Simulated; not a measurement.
Consider the redistribution: `[F][GeH2][SH]` + `C[O][Zn][O]C` → `C[O][GeH2][SH]` + `C[O][Zn][F]`.

Gas-phase electronic energies from the program, PBE0-D4/def2-TZVP geometries. CCSD(T)/CBS is the MP2 limit (def2-TZVPP, def2-QZVPP) plus CCSD(T) − MP2 in def2-TZVPP, frozen cores. Functionals use def2-TZVPP. For Ge outer-core shells are correlated without core-valence functions, which leaves a few kJ/mol of doubt a bond. Scalar relativity is left out up to krypton. One conformer a species, not always the lowest.

`[F][GeH2][SH]`:

```xyz
6

F     0.511    0.868   -1.575
Ge    0.475   -0.171   -0.179
S    -0.857    0.697    1.341
H    -0.045   -1.515   -0.696
H     1.895   -0.181    0.391
H    -1.980    0.303    0.717
```

`C[O][Zn][O]C`:

Cartesian coordinates in Å:
```
C 1.871 0.186 -1.995
O 1.134 -0.776 -1.292
Zn 0.232 -0.496 0.197
O -0.593 -0.378 1.750
C -1.940 -0.039 1.936
H 2.310 -0.291 -2.878
H 1.254 1.023 -2.347
H 2.697 0.605 -1.404
H -2.185 0.962 1.558
H -2.153 -0.043 3.011
H -2.628 -0.753 1.463
```

`C[O][GeH2][SH]`:

```xyz
10

C    -0.596   -0.858   -1.201
O    -0.872   -0.559    0.148
Ge   -0.111    0.865    0.881
S     2.102    0.712    0.805
H    -0.927   -0.057   -1.875
H    -1.140   -1.769   -1.461
H     0.473   -1.031   -1.371
H    -0.449    2.124    0.064
H    -0.636    0.867    2.318
H     2.156   -0.295    1.693
```

`C[O][Zn][F]`:

```xyz
7

C     0.981   -0.404   -0.031
O     0.010    0.247    0.745
Zn   -1.595    0.707    0.199
F    -3.206    1.214   -0.217
H     0.654   -1.392   -0.380
H     1.287    0.181   -0.908
H     1.870   -0.553    0.592
```

```json
{"level": "PBE0", "ΔE (kJ/mol)": "-9.7"}
{"level": "CCSD/CBS(def2)", "ΔE (kJ/mol)": "-17.8"}
```

(1) What does CCSD(T)/CBS give? (Best estimate.)

Largest T1 diagnostic among the species: 0.017.

Results:

(1) Computed: -17.7 kJ/mol. The listed levels differ from it by 8.0, -0.1 kJ/mol.

The D4 term adds −4.6 kJ/mol with B3LYP and −2.6 kJ/mol with PBE0; it sums over pairs of atoms, weighted by their polarisabilities, and B3LYP, whose exchange is more repulsive, gets the larger term.

B3LYP here is the variant with VWN-RPA as its local correlation; programs differ in this.

Wall-clock times of runs on species here (6 to 11 atoms): PBE0-D4/def2-TZVPP single point (4 runs), 2 to 9.6 s each on 2 to 4 threads; MP2/def2-QZVPP single point (2 runs), 3.1 to 12 s each on 2 threads, plus one NVIDIA H100 GPU for one of the runs; PBE0-D4/def2-TZVP relaxation (4 runs), 16 s to 6.3 min each on 2 to 4 threads, plus one NVIDIA H100 GPU for one of the runs; PBE0-D4/def2-TZVP vibrational analysis (2 runs), 48 s to 3 min each on 2 to 4 threads. They ran on AMD EPYC 7R13 or Arm Neoverse V2 (where recorded). Some hosts and some GPUs were shared, so the times are rough. The program was a development build.
